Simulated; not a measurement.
The gradient vanishes at this geometry of F2H2O2Si (drawn as O[Si](O)(F)F) (point group Cs).

```xyz
7

O     -1.3820     0.1737    -0.6456
Si     0.0000     0.2581     0.2195
O      1.3820     0.1737    -0.6456
F      0.0000     1.6855     0.9141
F      0.0000    -0.8884     1.3427
H     -1.7637    -0.7013    -0.8065
H      1.7637    -0.7013    -0.8065
```
Charge 0, spin multiplicity 1.

Problem. Minimum or saddle, according to PBE-D3(BJ)/def2-TZVP, restricted?

Solution. First-order saddle, 216i cm⁻¹. Vibrational wavenumbers (cm⁻¹): 216i, 158, 236, 284, 345, 364, 376, 734, 762, 807, 920, 984, 988, 3790, 3793. The lowest imaginary mode moves mainly H7, H6. Stepping along it and relaxing lowers the energy by 1.58 kcal/mol: the bonds are kept (that point against this one: another conformation, H–O–Si–O torsions 41/165° against 90°), and the point group is then C1 (minimum). The finite-difference Hessian keeps the D3 coordination weights fixed.
